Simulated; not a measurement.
Total energies of Cu(SMe2)(N(SiH3)2) (C2H12CuNSSi2) from the program at r2SCAN-D4/def2-TZVP, gas phase (1 Eh = 27.2114 eV = 2625.5 kJ/mol). The reference geometry is relaxed at r2SCAN-D4/def2-SVP.

```csv
atom,x (Å),y (Å),z (Å)
Cu1,-0.5460,0.1764,0.1381
S2,-0.6868,1.3933,-1.6323
C3,-0.2463,0.2544,-2.9847
C4,0.8132,2.4268,-1.5901
H5,0.6904,-0.2738,-2.7579
H6,-0.1585,0.8187,-3.9250
H7,-1.0658,-0.4719,-3.0688
H8,1.7065,1.8080,-1.4260
H9,0.8964,2.9908,-2.5310
H10,0.6931,3.1273,-0.7528
N11,-0.3602,-0.8927,1.6124
Si12,1.1059,-1.7922,1.6422
Si13,-1.5982,-0.8461,2.8083
H14,2.0434,-1.4108,2.7559
H15,1.8663,-1.5674,0.3618
H16,0.9041,-3.2781,1.7615
H17,-2.1758,-2.1997,3.1198
H18,-2.7348,0.0164,2.3412
H19,-1.1468,-0.2793,4.1273
```

```csv
state,geometry,energy (Eh)
charge 0 singlet,reference,-2755.87955
charge 1 doublet,reference,-2755.60468
charge 0 triplet,relaxed at r2SCAN-D4/def2-SVP,-2755.78164
```

Problem. Work out the vertical ionisation energy to the doublet.

Solution. E(charge 1 doublet) − E(charge 0 singlet) = -2755.60468 − (-2755.87955) = 0.27487 Eh = 7.48 eV. For comparison, −ε of the highest occupied level is 5.04 eV at this level, 2.44 eV less.

Problem. Which of the charge 0 states is lowest, and how far above it are the others?

Solution. The singlet. triplet: -2755.78164 − (-2755.87955) = 0.09791 Eh = 257.1 kJ/mol.

Timing: 3 timed runs behind this (r2SCAN-D4/def2-TZVP single point; inputs of 19 atoms) needed 15 to 32 s of wall time each, on 4 threads of Arm Neoverse V1. Launch command: `dft run in.yaml --threads 4 --pin off --events-out ev --progress --plain --max-ram 4787MiB`. The hosts were shared, and the program was a development build.
